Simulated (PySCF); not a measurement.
PySCF input (M06-2X/def2-TZVPD):

```python
from pyscf import gto, scf, dft

mol = gto.M(
    atom='''
    Si   -1.17133653   -0.17343155    0.34627255
    Cl    1.28157539    0.16849737   -0.30085775
    H    -1.40914827   -1.12243005   -0.78894705
    H    -1.56461609    1.18064801   -0.16134527
    H    -2.41430589   -0.49463146    1.21705835
    ''',
    basis='def2-tzvpd',
    charge=-1,
    spin=1,
    verbose=4,
)

mf = dft.UKS(mol, xc='m062x').density_fit(auxbasis='def2-universal-jkfit')
mf.grids.level = 4
mf.conv_tol = 1e-9
mf.max_cycle = 100
mf.max_memory = 1500
mf.kernel()
if not mf.converged:
    mf = mf.newton()
    mf.kernel(mf.make_rdm1())
for _ in range(2):
    mo, _, stable, _ = mf.stability(return_status=True)
    if stable:
        break
    mf.kernel(mf.make_rdm1(mo, mf.mo_occ))
mf.analyze()
```

End of the output:

```
Extra cycle  E= -751.499709937861  delta_E= -6.14e-12  |g|= 1.12e-06  |ddm|= 9.32e-06
converged SCF energy = -751.499709937861  <S^2> = 0.75446455  2S+1 = 2.0044596
uhf_internal: lowest eigs of H = [0.22941541 0.27039939 0.30426419]
<class 'pyscf.df.df_jk.DFUKS'> wavefunction is stable in the internal stability analysis
**** SCF Summaries ****
Total Energy =                        -751.499709937860530
Nuclear Repulsion Energy =              72.710345547920156
One-electron Energy =                -1191.323106550922603
Two-electron Energy =                  367.113051065141917
Two-electron Coulomb Energy =          417.537331915144136
DFT Exchange-Correlation Energy =      -50.424280850002248
HOMO-LUMO gap [eV] =                     4.312860182105034
**** MO energy ****
                             alpha | beta                alpha | beta
MO #1   energy= -102.384196658081  | -102.382060479015  occ= 1 | 1
MO #2   energy= -66.8292424849261  | -66.8242563564506  occ= 1 | 1
MO #3   energy= -9.54601365327242  | -9.54509748153922  occ= 1 | 1
MO #4   energy= -7.26756962582016  | -7.26359045348221  occ= 1 | 1
MO #5   energy= -7.26418335136323  | -7.2632914471559   occ= 1 | 1
MO #6   energy= -7.26408744973035  | -7.26241287321036  occ= 1 | 1
MO #7   energy= -5.36481827867009  | -5.36081655845701  occ= 1 | 1
MO #8   energy= -3.67796154302322  | -3.67181259408559  occ= 1 | 1
MO #9   energy= -3.67366204124438  | -3.67123633674038  occ= 1 | 1
MO #10  energy= -3.67323178426533  | -3.66780135678795  occ= 1 | 1
MO #11  energy= -0.649821736420272 | -0.639634178998232 occ= 1 | 1
MO #12  energy= -0.415238588812848 | -0.392850081458299 occ= 1 | 1
MO #13  energy= -0.221450291684396 | -0.217131554705866 occ= 1 | 1
MO #14  energy= -0.220719926885722 | -0.205629814378567 occ= 1 | 1
MO #15  energy= -0.18316783131689  | -0.157108303252654 occ= 1 | 1
MO #16  energy= -0.145441178936286 | -0.142352456412032 occ= 1 | 1
MO #17  energy= -0.145348624299159 | -0.141674448292834 occ= 1 | 1
MO #18  energy= -0.0333687245715595 | 0.125125965075456  occ= 1 | 0
MO #19  energy= 0.155631954411596  | 0.140652202992866  occ= 0 | 0
MO #20  energy= 0.181472510526339  | 0.166103524163263  occ= 0 | 0
MO #21  energy= 0.183922300992804  | 0.175495978253339  occ= 0 | 0
MO #22  energy= 0.191638326492195  | 0.188517618112691  occ= 0 | 0
MO #23  energy= 0.21496156510136   | 0.204752185595005  occ= 0 | 0
MO #24  energy= 0.241940420658324  | 0.213409758927225  occ= 0 | 0
MO #25  energy= 0.24488292266312   | 0.223394569273517  occ= 0 | 0
MO #26  energy= 0.250744415301306  | 0.23228543941708   occ= 0 | 0
MO #27  energy= 0.254300173290238  | 0.232317237473449  occ= 0 | 0
MO #28  energy= 0.296889735724101  | 0.287427843258805  occ= 0 | 0
MO #29  energy= 0.299813068121985  | 0.288152481657962  occ= 0 | 0
MO #30  energy= 0.317174444699363  | 0.30753415191768   occ= 0 | 0
MO #31  energy= 0.339939760699599  | 0.333015794609539  occ= 0 | 0
MO #32  energy= 0.346383270723713  | 0.339038278592629  occ= 0 | 0
MO #33  energy= 0.382984086453512  | 0.37493805940217   occ= 0 | 0
MO #34  energy= 0.388714421776817  | 0.381462992657583  occ= 0 | 0
MO #35  energy= 0.398323819525048  | 0.395248991625322  occ= 0 | 0
MO #36  energy= 0.412378901780034  | 0.40179329430806   occ= 0 | 0
MO #37  energy= 0.415496379570258  | 0.409151381998621  occ= 0 | 0
MO #38  energy= 0.42006730791209   | 0.414110087765374  occ= 0 | 0
MO #39  energy= 0.43691397658048   | 0.427084519455173  occ= 0 | 0
MO #40  energy= 0.440277609805054  | 0.430143666891545  occ= 0 | 0
MO #41  energy= 0.469996254883341  | 0.447404906121773  occ= 0 | 0
MO #42  energy= 0.473173803572853  | 0.458890388153776  occ= 0 | 0
MO #43  energy= 0.496724582642276  | 0.488756600408631  occ= 0 | 0
MO #44  energy= 0.498317066881366  | 0.491654143096364  occ= 0 | 0
MO #45  energy= 0.528556928214666  | 0.515326098340074  occ= 0 | 0
MO #46  energy= 0.533850546028517  | 0.526509115700281  occ= 0 | 0
MO #47  energy= 0.573120717656963  | 0.565126559486098  occ= 0 | 0
MO #48  energy= 0.577388029034636  | 0.570673841956969  occ= 0 | 0
MO #49  energy= 0.610820272635381  | 0.612996445076768  occ= 0 | 0
MO #50  energy= 0.632456280683619  | 0.631882733634312  occ= 0 | 0
MO #51  energy= 0.632811969956376  | 0.632930775284217  occ= 0 | 0
MO #52  energy= 0.662399685532959  | 0.654398650352664  occ= 0 | 0
MO #53  energy= 0.664511116238414  | 0.65770367381454   occ= 0 | 0
MO #54  energy= 0.670299416921626  | 0.676274146287067  occ= 0 | 0
MO #55  energy= 0.778771875188895  | 0.774775815620057  occ= 0 | 0
MO #56  energy= 0.779556454115615  | 0.774914099825507  occ= 0 | 0
MO #57  energy= 0.820246138844038  | 0.811140185996852  occ= 0 | 0
MO #58  energy= 0.855209324646601  | 0.85654621941351   occ= 0 | 0
MO #59  energy= 0.863259854895986  | 0.859302216044611  occ= 0 | 0
MO #60  energy= 0.884866368666021  | 0.885646095472399  occ= 0 | 0
MO #61  energy= 0.888708616040742  | 0.888599520491494  occ= 0 | 0
MO #62  energy= 0.914133999739783  | 0.914518894123415  occ= 0 | 0
MO #63  energy= 0.914707124051756  | 0.91554369692765   occ= 0 | 0
MO #64  energy= 0.957955811915067  | 0.960914789211433  occ= 0 | 0
MO #65  energy= 1.0058258275673    | 1.00276979238759   occ= 0 | 0
MO #66  energy= 1.22372311844415   | 1.23182236097342   occ= 0 | 0
MO #67  energy= 1.225974028902     | 1.24179366193963   occ= 0 | 0
MO #68  energy= 1.22699068764279   | 1.250794244855     occ= 0 | 0
MO #69  energy= 1.24598056091303   | 1.2657572541954    occ= 0 | 0
MO #70  energy= 1.30130752222725   | 1.30986024296543   occ= 0 | 0
MO #71  energy= 1.31350505780687   | 1.33252925009619   occ= 0 | 0
MO #72  energy= 1.31495609971768   | 1.33554923207282   occ= 0 | 0
MO #73  energy= 1.35797822826531   | 1.36920887109893   occ= 0 | 0
MO #74  energy= 1.37640587199127   | 1.38945187537022   occ= 0 | 0
MO #75  energy= 1.38673748667589   | 1.40072072757077   occ= 0 | 0
MO #76  energy= 1.40145471677806   | 1.41845120298583   occ= 0 | 0
MO #77  energy= 1.43195345583522   | 1.45432477296105   occ= 0 | 0
MO #78  energy= 1.51572238993595   | 1.52095928626345   occ= 0 | 0
MO #79  energy= 1.66394709564872   | 1.69498634371495   occ= 0 | 0
MO #80  energy= 1.70478506208871   | 1.72143729703414   occ= 0 | 0
MO #81  energy= 1.7711266573708    | 1.79277445500641   occ= 0 | 0
MO #82  energy= 2.03320323920162   | 2.04302783037236   occ= 0 | 0
MO #83  energy= 2.04800432504855   | 2.05918718720944   occ= 0 | 0
MO #84  energy= 2.09028499216133   | 2.09811158669652   occ= 0 | 0
MO #85  energy= 2.13415844955824   | 2.14895953343307   occ= 0 | 0
MO #86  energy= 2.14384804311181   | 2.15241849874601   occ= 0 | 0
MO #87  energy= 2.16158061529562   | 2.17069849811735   occ= 0 | 0
MO #88  energy= 2.20155060331959   | 2.20232420388575   occ= 0 | 0
MO #89  energy= 2.21609080099307   | 2.21948312154124   occ= 0 | 0
MO #90  energy= 2.25792201713251   | 2.2590432618046    occ= 0 | 0
MO #91  energy= 2.27454040335205   | 2.27639510418722   occ= 0 | 0
MO #92  energy= 2.28442796591971   | 2.2865245433103    occ= 0 | 0
MO #93  energy= 2.3689777666149    | 2.37079316996513   occ= 0 | 0
MO #94  energy= 2.36935267576473   | 2.37107215257589   occ= 0 | 0
MO #95  energy= 2.37322216160254   | 2.37507356053767   occ= 0 | 0
MO #96  energy= 2.39076716530213   | 2.39337767724388   occ= 0 | 0
MO #97  energy= 2.41300702332218   | 2.41980325806778   occ= 0 | 0
MO #98  energy= 2.48501867324781   | 2.48810134211155   occ= 0 | 0
MO #99  energy= 2.53510180507893   | 2.54414770004777   occ= 0 | 0
MO #100 energy= 2.57481330698613   | 2.58049802793139   occ= 0 | 0
MO #101 energy= 2.58108047725697   | 2.5851527282162    occ= 0 | 0
MO #102 energy= 2.61414168605912   | 2.64018804255008   occ= 0 | 0
MO #103 energy= 2.6854360964082    | 2.69960674551038   occ= 0 | 0
MO #104 energy= 2.72967782306394   | 2.73645017743911   occ= 0 | 0
[...]
```
